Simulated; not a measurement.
Reaction (redistribution): `[CH3][AlH][SiH2]Cl` + `N[SiH](F)P` → `[AlH2][SiH2]Cl` + `C[Si](N)(F)P`

Gas-phase electronic energies from the program, PBE0-D4/def2-TZVP geometries. CCSD(T)/CBS adds triple-zeta CCSD(T) − MP2 to the extrapolated MP2 energy (def2 sets, frozen cores). DFT in def2-TZVPP. B3LYP here is the variant with VWN-RPA as its local correlation; programs differ in this. Each species was taken in one conformer, which may not be the lowest.

`[CH3][AlH][SiH2]Cl`:

```xyz
10

C     0.485    1.812   -0.301
Al   -0.569    0.230   -0.723
Si   -0.259   -1.851    0.564
Cl    1.228   -1.559    1.991
H     1.205    1.637    0.500
H    -0.169    2.637    0.003
H     1.031    2.161   -1.184
H    -1.647    0.241   -1.895
H    -1.475   -2.290    1.306
H     0.171   -3.016   -0.260
```

`N[SiH](F)P`:

Cartesian coordinates in Å:
```
N 0.105 0.174 -1.566
Si -0.345 -0.432 -0.046
F -1.930 -0.595 0.164
P 0.293 1.073 1.486
H -0.025 1.140 -1.817
H 0.181 -0.422 -2.374
H 0.213 -1.799 0.064
H -0.121 0.268 2.580
H 1.629 0.594 1.509
```

`[AlH2][SiH2]Cl`:

```xyz
7

Al    1.369    0.324   -0.298
Si   -1.033   -0.064    0.039
Cl   -1.019   -1.516    1.540
H     2.122    1.404    0.586
H     2.174   -0.584   -1.321
H    -1.784   -0.644   -1.107
H    -1.828    1.080    0.561
```

`C[Si](N)(F)P`:

Cartesian coordinates in Å:
```
C 0.772 -0.106 1.316
Si -0.144 -0.416 -0.267
N -1.804 -0.147 -0.010
F 0.198 -1.930 -0.702
P 0.418 0.809 -2.064
H 0.394 -0.757 2.111
H 0.659 0.931 1.636
H 1.836 -0.316 1.191
H -2.461 -0.137 -0.772
H -2.249 -0.376 0.864
H 1.790 0.449 -1.998
H 0.591 1.997 -1.305
```

```json
{"level": "PBE-D4", "ΔE (kJ/mol)": "-2.3", "difference from CCSD(T)/CBS": "1.3"}
{"level": "r2SCAN-D4", "ΔE (kJ/mol)": "-2.7", "difference from CCSD(T)/CBS": "0.9"}
{"level": "PBE0-D4", "ΔE (kJ/mol)": "-3.9", "difference from CCSD(T)/CBS": "-0.3"}
{"level": "r2SCAN", "ΔE (kJ/mol)": "-2.0", "difference from CCSD(T)/CBS": "1.6"}
{"level": "B3LYP", "ΔE (kJ/mol)": "0.5", "difference from CCSD(T)/CBS": "4.1"}
{"level": "MP2/def2-TZVPP", "ΔE (kJ/mol)": "-3.4", "difference from CCSD(T)/CBS": "0.2"}
{"level": "CCSD/def2-TZVPP", "ΔE (kJ/mol)": "-4.1", "difference from CCSD(T)/CBS": "-0.5"}
{"level": "HF/def2-QZVPP", "ΔE (kJ/mol)": "-5.0", "difference from CCSD(T)/CBS": "-1.4"}
{"level": "MP2/def2-QZVPP", "ΔE (kJ/mol)": "-3.1", "difference from CCSD(T)/CBS": "0.5"}
{"level": "MP2/CBS(def2)", "ΔE (kJ/mol)": "-3.0", "difference from CCSD(T)/CBS": "0.6"}
{"level": "CCSD(T)/CBS", "ΔE (kJ/mol)": "-3.6", "difference from CCSD(T)/CBS": "0"}
```

Largest T1 diagnostic among the species: 0.012.

The D4 term adds −4.6 kJ/mol with B3LYP and −2.4 kJ/mol with PBE0; it sums over pairs of atoms, weighted by their polarisabilities, and B3LYP, whose exchange is more repulsive, gets the larger term.

CCSD(T)/CBS has its own doubt, a few kJ/mol and more with outer-core shells, so smaller differences from it don't rank the levels.

Wall times of runs on species here (7 to 12 atoms): PBE-D4/def2-TZVPP single point (4 runs), 2.4 to 7 s each on 2 to 4 threads; PBE0-D4/def2-TZVPP single point (4 runs), 2.6 to 9.6 s each on 2 to 4 threads; r2SCAN-D4/def2-TZVPP single point (4 runs), 4.6 to 12 s each on 2 to 4 threads; PBE0-D4/def2-TZVP relaxation (4 runs), 38 s to 7.7 min each on 2 to 4 threads; CCSD(T)/def2-TZVPP single point (4 runs), 25 s to 9.3 min each on 2 to 4 threads; PBE0-D4/def2-TZVP vibrational analysis (3 runs), 69 s to 5.8 min each on 2 threads. They ran on various AMD EPYC and Arm Neoverse processors. The hosts were shared, and the program was a development build.
